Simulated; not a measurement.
Calculated with an electronic-structure code (gas phase, PBE0-D4/def2-TZVP geometries, no zero-point term in ΔE). CCSD(T)/CBS adds triple-zeta CCSD(T) − MP2 to the extrapolated MP2 energy (def2 sets, frozen cores). For Br outer-core shells are correlated without core-valence functions, which leaves a few kJ/mol of doubt a bond. Scalar relativity is left out up to krypton. Each species was taken in one conformer, which may not be the lowest.

`O=[CH][Al]([OH])[SiH3]` + `N[SiH](F)Br` → `F[SiH](Br)N[SiH3]` + `O=[CH][AlH][OH]`  (cleavage of the Si–Al bond)

```csv
level,ΔE (kcal/mol)
MP2/def2-QZVPP,-13.3
SCS-MP2/def2-QZVPP,-13.7
```

Q: What does CCSD(T)/CBS give? (Best estimate.)

A: Computed: -11.1 kcal/mol. The listed levels differ from it by -2.2, -2.6 kcal/mol.

Largest T1 diagnostic among the species: 0.016.

From PBE to PBE0 (25 % exact exchange), in def2-TZVPP and without D4, ΔE moves by −1.6 kcal/mol. The D4 term adds −0.8 kcal/mol with B3LYP and −0.4 kcal/mol with PBE0; it sums over pairs of atoms, weighted by their polarisabilities, and B3LYP, whose exchange is more repulsive, gets the larger term. In def2-TZVPP, CCSD(T) changes the Hartree–Fock value by +3.4 kcal/mol (the triples alone add +0.4 kcal/mol) and MP2 changes it by +1.3 kcal/mol.

B3LYP here is the variant with VWN-RPA as its local correlation; programs differ in this.

CCSD(T)/CBS has its own doubt, a few kJ/mol and more with outer-core shells, so smaller differences from it don't rank the levels.

Wall times of runs on species here (7 to 10 atoms): PBE0-D4/def2-TZVPP single point (4 runs), 2.3 to 4.5 s each; MP2/def2-QZVPP single point (3 runs), 13 to 29 s each; PBE0-D4/def2-TZVP relaxation (4 runs), 21 to 77 s each; PBE0-D4/def2-TZVP vibrational analysis (3 runs), 73 s to 2.1 min each. They ran on 2 to 4 threads of AMD EPYC 7R13 or Arm Neoverse V1. The hosts were shared with other jobs. The program was a development build.
